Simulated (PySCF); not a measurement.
C₄H₄FNSe.
Structure used (GFN2-xTB), in Å, numbered top down from 1:
```xyz
11
C4H4FNSe angstrom
C     -1.5325   -0.6164    0.0241
C     -0.1612   -0.0681   -0.1728
N      0.9277   -0.8360    0.0850
C      2.0499   -0.2673   -0.1170
Se     1.9704    1.5188   -0.7294
C      0.1338    1.1910   -0.6067
F     -0.7608    2.1290   -0.9231
H     -2.2784    0.1301   -0.2342
H     -1.6630   -0.9168    1.0622
H     -1.6691   -1.4971   -0.6005
H      2.9886   -0.7643    0.0485
```

A PySCF run (density fitting, gas phase, GFN2-xTB geometry) gave HOMO -6.04 eV, LUMO -2.01 eV, dipole 0.67 D and E = -2711.706 Eh.

Question: Which of these levels was it?
A. OLYP/STO-3G
B. HCTH407/def2-SVPD
C. BHandHLYP/aug-pcSseg-1
D. PBE0/pcSseg-1
E. PBE0/def2-SVPD

Answer: B. It is HCTH407/def2-SVPD. All candidates on this geometry:

```csv
level and settings,kind,basis functions,SCF cycles,E (Eh),HOMO (eV),LUMO (eV),dipole (D)
"HCTH407/def2-SVPD, damping 0.3 at the start, DIIS from the seventh cycle, fitting basis def2-qzvpp-jkfit",GGA,196,25,-2711.7056,-6.04,-2.01,0.67
OLYP/STO-3G,GGA,52,13,-2680.9646,-3.25,1.35,1.24
PBE0/def2-SVPD,global hybrid,196,12,-2709.8279,-6.97,-1.05,0.71
PBE0/pcSseg-1,global hybrid,163,13,-2710.0390,-6.96,-0.97,0.75
BHandHLYP/aug-pcSseg-1,global hybrid,242,13,-2710.4821,-7.84,-0.06,0.82
```

The nearest other candidate, by the summed differences of HOMO and LUMO, is PBE0/def2-SVPD: its HOMO differs by -0.93 eV and its LUMO by +0.96 eV. Cycle counts include a coarse-grid stage where the run had one.

Wall-clock times with 11 atoms in the input: OLYP/STO-3G indirect spin-spin coupling, 7.6 s; PBE0/pcSseg-1 NMR shielding, 25 s; TDDFT PBE0/def2-SVPD, 31 s; BHandHLYP/aug-pcSseg-1 NMR shielding, 45 s; TDDFT HCTH407/def2-SVPD, 54 s. They ran on one thread of Arm Neoverse V1 or Intel Xeon Platinum 8488C. This isn't a like-for-like benchmark. The hosts were shared with other jobs.
